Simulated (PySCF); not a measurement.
In(H)(F)2(HOMe) (CH5F2InO), SMILES CO.[F][InH][F] (of its parts, which are bonded in the computed structure), neutral, multiplicity 1.

The structure is a stationary point at r2SCAN-D4/def2-SVP. The structure was generated by enumeration; whether it is a known compound was not checked. The def2 effective core potentials stand for the cores of In; spin–orbit coupling is left out.

Level of theory: PBE/def2-TZVP (PySCF).

Isolated molecule, no solvent.

```
Property                                                                                                        Result
---------------------------------------------------------------------------------------------  -----------------------
total energy                                                                                        -506.03795 hartree
highest occupied level                                                                                        -7.65 eV
lowest empty level                                                                                            -1.98 eV
orbital gap                                                                                                    5.67 eV
dipole moment                                                                                                   2.72 D
quadrupole, principal values (traceless, Buckingham form, about the centre of nuclear charge)  -9.98, -3.87, 13.85 D·Å
mean static polarisability                                                                        53.2 bohr³ (7.88 Å³)
polarisability, principal values                                                                46.7, 49.4, 63.3 bohr³
```
